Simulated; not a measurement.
All-electron atom: La+ in [Xe] 5d2.

Method: Dirac Kohn-Sham, PBEsol, spin-unpolarised, spherical densities, finite nucleus; open shells fill j = l - 1/2 first; Fermi nuclear charge, rms radius 4.855 fm; computed with a radial shooting solver on a logarithmic mesh with Libxc functionals.

Energy parts (hartree):
part                       energy
total                  -8493.6337
kinetic                 9088.0527
electron-nucleus      -20659.5241
Hartree                 3278.3656
exchange-correlation    -200.5280

Orbitals (lengths in bohr, moments of r in powers of bohr; <r^-3> diverges for s and p1/2; r(90%) holds 90 % of the orbital's charge):
orbital  occ.  eigenvalue (hartree)  r(90%)  <r^-3>      <r>  small-component weight
1s1/2       2             -1422.245  0.0452       -  0.02508                4.44e-02
2s1/2       2             -226.4414   0.166       -   0.1070                9.61e-03
2p1/2       2             -213.6033   0.148       -  0.08993                9.65e-03
2p3/2       4             -198.4320   0.156    6678  0.09602                9.09e-03
3s1/2       2             -48.52948   0.419       -   0.2850                2.92e-03
3p1/2       2             -43.11227   0.413       -   0.2748                2.87e-03
3p3/2       4             -40.15605   0.430    1335   0.2868                2.71e-03
3d3/2       4             -30.65390   0.404   217.9   0.2578                2.59e-03
3d5/2       6             -30.02119   0.409   198.9   0.2616                2.55e-03
4s1/2       2              -9.89901   0.940       -   0.6544                8.96e-04
4p1/2       2              -7.90569   0.982       -   0.6747                8.32e-04
4p3/2       4              -7.27510    1.02   285.7   0.7018                7.82e-04
4d3/2       4              -4.00536    1.15   38.44   0.7623                6.40e-04
4d5/2       6              -3.89592    1.16   34.77   0.7720                6.27e-04
5s1/2       2              -1.56476    2.25       -    1.563                1.99e-04
5p1/2       2              -1.02677    2.57       -    1.760                1.57e-04
5p3/2       4              -0.93554    2.69   40.93    1.843                1.44e-04
5d3/2       2              -0.26473    4.46   2.556    2.859                6.09e-05
5d5/2       0              -0.25763    4.55   2.273    2.911                5.87e-05

The highest occupied level is 5d3/2 at -7.204 eV. Summed over all electrons, <r^2> = 59.95 bohr^2, which gives a Langevin (diamagnetic) susceptibility term of -47.5 x 10^-6 cm^3/mol. For comparison, the ionisation energy in NIST's Atomic Spectra Database is 11.185 eV (measured). In exact Kohn-Sham theory the highest level is minus the ionisation energy, but local and semilocal functionals leave it too shallow, through self-interaction and a potential that decays too fast; potentials with the right tail come closer. The density falls to 0.001 e/bohr^3 at r = 4.39 bohr.

Beside tabulated values, note that spin-unpolarised runs miss the spin-polarisation part of the exchange energy of open shells.

The run behind this took 0.15 s (wall time) on one thread (processor not recorded).
